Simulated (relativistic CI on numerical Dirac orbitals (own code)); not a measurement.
**Fm3+: sensitivity of the levels to the model**

Base calculation: Dirac-Coulomb-Breit CI, orbitals from a KLI potential per configuration, model QED (radiative potential, 1s self-energy scaled to tabulated hydrogen-like ionisation energies), valence Slater integrals scaled by 0.85, P86 correlation energy added to each configuration.

Configuration list (outside the closed core [Xe] 4f14 5d10 6s2): 5f11 6p6, 5f10 6p6 6d, 5f10 6p6 7s, 5f10 6p6 7p, 5f13 6p4, 5f12 6p5, 5f10 6p6 8s, 5f9 6p6 7s2. Levels of other configurations are missing.

The lowest level and the first level of each name with at least 55 % of one term (blank where a level has no safe partner in the second run):

```tsv
Level	Base (cm⁻¹)	Shift (cm⁻¹)
5f11 6p6 4I°_15/2	0.0	0.0
5f11 6p6 4I°_13/2	12659.5	-110.1
5f11 6p6 4F°_7/2	23282.7	+1827.4
5f11 6p6 2K°_15/2	27037.2	+2658.8
5f11 6p6 4G°_9/2	28186.5	+2332.0
5f11 6p6 2P°_1/2	31579.9	+2882.3
5f11 6p6 2K°_13/2	33688.0	+3241.9
5f11 6p6 2I°_11/2	37217.3	+4276.3
5f11 6p6 4D°_7/2	37298.3	+4183.8
5f11 6p6 2L°_17/2	38904.5	+4642.8
5f11 6p6 2H°_9/2	44990.4	+4618.9
5f11 6p6 2I°_13/2	45496.4	+3553.6
5f11 6p6 2L°_15/2	51371.3	+4457.4
5f11 6p6 4D°_1/2	52587.1	+4412.0
5f11 6p6 2F°_7/2	54159.5	+5362.1
5f11 6p6 2F°_5/2	67277.4	+6588.6
5f10 6p6 6d 6L_21/2	71943.0	-2092.3
5f10 6p6 7s 6I_17/2	75351.7	-1930.2
```

Correlation outside the listed configurations is missing or only estimated: errors of thousands of cm⁻¹ between configurations and terms are usual at this charge. Rates and lifetimes follow the computed energies and can be off by large factors. The fine structure of a lone outer electron comes out too small, for d and f at times inverted, and misplaced configurations move strength between like terms.

(1) One thing was changed in a second run, which moved the levels as shown. Which?
A. QED terms removed
B. Breit term removed
C. no correlation estimate
D. Slater integrals left unscaled
E. configuration mixing switched off

Answers

(1) D. Slater integrals left unscaled. Scaling acts on the splittings between terms and on the mixing, and leaves the fine structure of pure LS terms nearly alone; in jj coupling it moves the levels of one term differently.

LS names give the leading component of a level, which can be under half, so a name can repeat, a term be missing and a line seem to break the LS rules.

Timing: two timed runs behind this took 1.7 s of wall time each, on one thread (processor not recorded).
